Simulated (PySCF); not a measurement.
Input for PySCF:
```python
from pyscf import gto, scf, dft
from pyscf.prop import polarizability

mol = gto.Mole()
mol.atom = '''
    Si    1.610153    0.505971    0.269495
    F     3.077583   -0.124157    0.508075
    C     0.526609   -0.878229   -0.442382
    Si   -1.228879   -0.373182   -0.953026
    Cl   -2.208132    0.343192    0.657849
    H     1.185327    0.946711    1.587552
    H     1.829236    1.580237   -0.688368
    H     1.028550   -1.302853   -1.312435
    H     0.466725   -1.685060    0.290577
    H    -1.194736    0.685162   -1.960161
    H    -1.972591   -1.530726   -1.449559
'''
mol.basis = '6-31g'
mol.charge = 0
mol.spin = 0
mol.verbose = 3
mol.build()

mf = dft.RKS(mol)
mf.xc = 'camb3lyp'
mf.kernel()
alpha = mf.Polarizability().polarizability()[2, 2]
print('alpha_zz =', alpha)
```

### Question
What is the computed number of basis functions (CAMB3LYP/6-31G, polarisability (PySCF))?

### Answer
69

### Question
What is the computed HOMO energy (CAMB3LYP/6-31G, polarisability)?

### Answer
-10.16 eV

### Question
What is the computed polarisability along z (CAMB3LYP/6-31G, polarisability)?

### Answer
57.3 bohr³

### Question
Give the Mulliken (on the basis functions themselves) charges in atom order at the level CAMB3LYP/6-31G, polarisability.

### Answer
Si1 1.00, F2 -0.47, C3 -0.92, Si4 0.67, Cl5 -0.29, H6 -0.12, H7 -0.14, H8 0.21, H9 0.22, H10 -0.09, H11 -0.09
